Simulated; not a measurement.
Reactions of CH₄ClFSSi, SMILES `CS[SiH](F)Cl`.

Computed with an electronic-structure code on PBE0-D4/def2-TZVP structures; ΔE is electronic, products minus reactants. CCSD(T)/CBS is the MP2 limit (def2-TZVPP, def2-QZVPP) plus CCSD(T) − MP2 in def2-TZVPP, frozen cores. This one scheme is used for every species, atoms too. DFT in def2-TZVPP. No spin–orbit coupling; open shells (•) take unrestricted orbitals. Spin–orbit coupling would lower the free atoms: a little for F. Each species was taken in one conformer, which may not be the lowest.

| reaction | B2PLYP (kcal/mol) | CCSD(T)/CBS(def2) (kcal/mol) |
| --- | --- | --- |
| `CS[SiH](F)Cl` + F• → `CS[Si](F)Cl`• + H–F | -41.5 | -42.3 |
| `CS[SiH](F)Cl` + `[OH]`• → `CS[Si](F)Cl`• + H₂O | -26.0 | -26.4 |
| `CS[SiH](F)Cl` + `CCF` → `C[C@H](F)[Si@H](F)Cl` + CH₃SH | 20.2 | 20.4 |
| `CS[SiH](F)Cl` + NH₃ → `N[SiH](F)Cl` + CH₃SH | -2.8 | -1.4 |

Largest T1 diagnostic: 0.013, for `CS[Si](F)Cl`•.

Wall times of runs on species here: MP2/def2-QZVPP single point (5 runs), 7 to 30 s each. They ran on 2 to 4 threads of Arm Neoverse V1 or Arm Neoverse V2 (where recorded), plus one NVIDIA H100 GPU for one of the runs. Some shared hosts and GPUs; development build.
